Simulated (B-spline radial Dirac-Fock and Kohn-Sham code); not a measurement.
# Photoemission from Md at 2340 eV, detector at θ = 45°, φ = 0°

System: the Md atom, [Rn] 5f13 7s2. The computed values come from a radial finite-basis atomic code: Dirac-Hartree-Slater photoionisation with a Latter tail; cross sections with all multipoles, angular parameters from the dipole term and its interference with E2. Thresholds are orbital energies of the model. For linearly polarised light dσ/dΩ = σ/(4π) [1 + β P₂(cos θ) + (δ + γ cos²θ) sin θ cos φ], with θ from the polarisation vector and φ the angle between the beam and the projection of the electron momentum on the plane normal to the polarisation. The dipole factor is 1 + βP₂ and the non-dipole term is the rest of the bracket. Open shells are filled statistically over j.

Input of the calculation (task.json; shells as n, l, electrons):

```json
{"items": [{
  "Z": 101,
  "q": 0,
  "cfg": [[1, 0, 2], [2, 0, 2], [2, 1, 6], [3, 0, 2], [3, 1, 6], [3, 2, 10], [4, 0, 2], [4, 1, 6], [4, 2, 10], [4, 3, 14], [5, 0, 2], [5, 1, 6], [5, 2, 10], [5, 3, 13], [6, 0, 2], [6, 1, 6], [7, 0, 2]],
  "A": 258,
  "rrms": 5.8921,
  "do": "xps",
  "hv": [54.0, 60, 80, 134.0, 137.0, 160.0, 253.0, 300, 309.0, 341.0, 362.0, 400, 420.0, 652.0, 1030.0, 1500.0, 1530.0, 2000, 2340.0, 2400.0, 2950.0, 3580.0, 3820.0, 4970.0, 5414.7, 7330.0, 8047.8, 8190.0, 8290.0, 12000]
}]}
```

Launch: `python xray2_run.py task.json out`

| subshell | threshold (eV) | σ (kb) | β | γ | δ | dipole factor | non-dipole term | dσ/dΩ (kb/sr) |
| --- | --- | --- | --- | --- | --- | --- | --- | --- |
| 4s | 1997.1 | 15.2 | 1.17 | 1.12 | 0.014 | 1.293 | +0.406 | 2.05 |
| 4p1/2 | 1806.6 | 13.3 | 0.62 | 0.70 | 0.144 | 1.156 | +0.349 | 1.59 |
| 4p3/2 | 1403.4 | 67.4 | 0.94 | 0.44 | 0.048 | 1.236 | +0.188 | 7.64 |
| 4d3/2 | 1099.7 | 97.3 | 0.80 | 0.10 | 0.021 | 1.199 | +0.050 | 9.67 |
| 4d5/2 | 1028.1 | 143 | 1.12 | 0.05 | 0.014 | 1.279 | +0.026 | 14.9 |
| 4f5/2 | 626.5 | 142 | 1.00 | 0.10 | 0.073 | 1.250 | +0.086 | 15.1 |
| 4f7/2 | 606.3 | 177 | 1.01 | 0.12 | 0.075 | 1.253 | +0.094 | 19.0 |
| 5s | 463.8 | 5.96 | 1.43 | 0.81 | 0.001 | 1.356 | +0.287 | 0.779 |
| 5p1/2 | 383.6 | 5.58 | 1.41 | 0.74 | -0.019 | 1.352 | +0.247 | 0.710 |
| 5p3/2 | 277.5 | 20.0 | 1.33 | 0.28 | -0.006 | 1.332 | +0.096 | 2.27 |
| 5d3/2 | 159.1 | 21.8 | 1.15 | 0.00 | 0.002 | 1.287 | 0.000 | 2.24 |
| 5d5/2 | 143.3 | 31.0 | 1.37 | -0.04 | 0.004 | 1.343 | -0.010 | 3.29 |
| 5f5/2 | 12.28 | 13.8 | 1.13 | 0.19 | 0.070 | 1.282 | +0.115 | 1.53 |
| 5f7/2 | 9.91 | 16.7 | 1.12 | 0.21 | 0.071 | 1.281 | +0.123 | 1.87 |
| 6s | 66.32 | 1.29 | 1.47 | 0.74 | -0.001 | 1.366 | +0.261 | 0.167 |
| 6p1/2 | 41.96 | 1.03 | 1.49 | 0.64 | -0.024 | 1.372 | +0.209 | 0.130 |
| 6p3/2 | 25.45 | 2.90 | 1.38 | 0.24 | -0.009 | 1.345 | +0.080 | 0.329 |
| 7s | 5.70 | 0.0951 | 1.47 | 0.73 | -0.001 | 1.368 | +0.257 | 0.0123 |
